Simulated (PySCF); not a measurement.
**Ionisation energy along the 4-electron series**

Calculated with PySCF 2.14 and a two-component X2C-1e Hamiltonian (Gaussian nucleus, no Breit or QED terms), each ion in its own even-tempered basis scaled to its charge; GMP2 freezes nothing and drops the highest virtual spinors. Values in eV. NIST values: (m) measured, (s) semi-empirical, (t) theoretical.

```
  ion  configuration  GMP2 (spin-free)  GHF (screened spin-orbit)  GMP2 (screened spin-orbit)             NIST
Bi⁷⁹⁺       [He] 2s2           25306.7                    25302.5                     25309.2  25260 ± 140 (t)
Po⁸⁰⁺       [He] 2s2           26035.2                    26031.1                     26037.8  25990 ± 150 (t)
At⁸¹⁺       [He] 2s2           26778.8                    26774.8                     26781.5  26730 ± 160 (t)
```

Between Z = 83 and Z = 85 the GMP2 (screened spin-orbit) value grows as Z to the power 2.37.
